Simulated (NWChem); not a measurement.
```csv
,SMILES,formula,geometry optimised at
A,N[Te]O,NH3TeO,PBE0/def2-SVP
B,[F][Cd][F],CdF2,PBE0/def2-SVP
C,[SiH3][TeH],SiH4Te,PBE0/def2-SVP
D,[Cl][SnH]([F])[Cl],SnHCl2F,PBE0/def2-SVP
```

Problem. Rank by dipole moment, lowest first, as NWChem gives it at PBE0/3-21G, non-relativistic. Flexible species stand in one conformer each, which need not be the lowest.

Solution. B (0.00 D), C (0.99 D), A (2.19 D), D (3.03 D)
